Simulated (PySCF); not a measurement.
# Orbital energies and ionisation energy

Cu(THT)I, C4H8CuIS (singlet state).
Z-matrix (Å and degrees, PBE0-D3(BJ)/def2-SVP geometry), rows numbered from 1:
```
Cu
S   1  2.2213
C   2  1.8526  1   98.58
C   3  1.5258  2  106.25  1  -103.61
C   4  1.5235  3  107.66  2    31.54
C   5  1.5182  4  105.93  3   -49.16
H   3  1.0985  2  108.14  1   134.50
H   3  1.0980  2  107.87  1    16.97
H   4  1.1007  3  110.37  2   154.44
H   4  1.1021  3  109.67  2   -87.53
H   5  1.1038  4  110.43  3    69.26
H   5  1.1009  4  112.20  3  -170.48
H   6  1.0982  2  108.38  1   -44.83
H   6  1.1005  2  107.76  1  -162.59
I   1  2.3967  2  169.06  3    59.83
```

Level: CAM-B3LYP/def2-SVPD (PySCF). Frontier orbitals with their largest atomic shares (Löwdin; up to four atoms above 4 %):

| orbital | ε (eV) | main atoms |
| --- | --- | --- |
| HOMO−3 | -8.96 | Cu1 41 %, S2 30 %, I15 14 %, C3 5 % |
| HOMO−2 | -8.33 | I15 56 %, Cu1 39 % |
| HOMO−1 | -7.38 | ? |
| HOMO | -7.37 | ? |
| LUMO | 0.15 | S2 43 %, Cu1 18 %, C6 9 %, C3 6 % |
| LUMO+1 | 0.20 | Cu1 35 %, S2 22 %, I15 10 %, C3 6 % |
| LUMO+2 | 0.63 | S2 32 %, Cu1 24 %, I15 8 %, C3 7 % |

Task: What vertical ionisation energy does ΔSCF give, and how far is −ε(HOMO) from it?

Result: ΔSCF: 8.23 eV (794 kJ/mol; threshold wavelength 151 nm); ⟨S²⟩ of the doublet left behind is 0.754, against 0.75 for a pure doublet. −ε(HOMO) is 7.37 eV, 0.86 eV below it. For the exact functional −ε(HOMO) would equal the first vertical ionisation energy; CAM-B3LYP (range-separated hybrid) falls short of its own ΔSCF value by 10 %.

Task: On which atoms does the HOMO lie?

Result: HOMO: I15 86 %, Cu1 12 %; HOMO−1: I15 88 %, Cu1 11 %. These 2 orbitals lie within 0.02 eV of one another. The HOMO−2 lies 0.96 eV lower.

Task: Shift the occupied levels rigidly so that −ε(HOMO) equals the ΔSCF value. What binding energies result?

Result: The shift is +0.86 eV: HOMO 8.23, HOMO−1 8.24, HOMO−2 9.19, HOMO−3 9.82 eV. A rigid shift is only a rough guide to the deeper ionisations.

Task: With α = 124.9 au, estimate the like-pair dispersion coefficient by London's formula C6 = (3/4)α²I.

Result: I = 0.3026 Eh, so C6 ≈ 3540 au, a rough estimate.

Task: What kinetic energy would electrons from this vertical process carry with He II light (40.814 eV)?

Result: 40.81 − 8.23 = 32.58 eV.

Isolated species at its PBE0-D3(BJ)/def2-SVP geometry, gas phase. Atoms past krypton carry effective core potentials; spin–orbit coupling is left out.

The TDDFT CAM-B3LYP/def2-SVPD run behind this (15 atoms in its input) needed 6.5 min of wall time on one thread of Intel Xeon Platinum 8488C, with a peak memory of 1.7 GiB. The host was shared with other jobs, which can slow a run.
